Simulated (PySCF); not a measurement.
One ligand changed at a time: L-Au-X. Isolated molecules, 0 K electronic values unless said otherwise. One relaxed conformer stands for each flexible species; it need not be the lowest. Multiplicities are imposed; where one is given, others were not computed.

All values below come from PySCF 2.14.0 with B3LYP-D3(BJ)/def2-TZVP // PBE-D3(BJ)/def2-SVP. All candidates: neutral, multiplicity 1. B3LYP has the VWN-RPA correlation part, as in Gaussian. 

```
Quantity          Value
-------------  --------
HOMO–LUMO gap   5.39 eV
HOMO           -8.69 eV
LUMO           -3.30 eV
```

**Question.** Say which member has these values.
A. [Au(H2O)(CN)]
B. [Au(CO)(H)]
C. [Au(CO)(CN)]
D. [Au(CNH)(CH3)]

**Answer.** C, [Au(CO)(CN)]. The others give [Au(CO)(H)]: 5.17 eV, -7.67 eV, -2.50 eV; [Au(CNH)(CH3)]: 5.25 eV, -6.59 eV, -1.33 eV; [Au(H2O)(CN)]: 5.75 eV, -7.83 eV, -2.08 eV
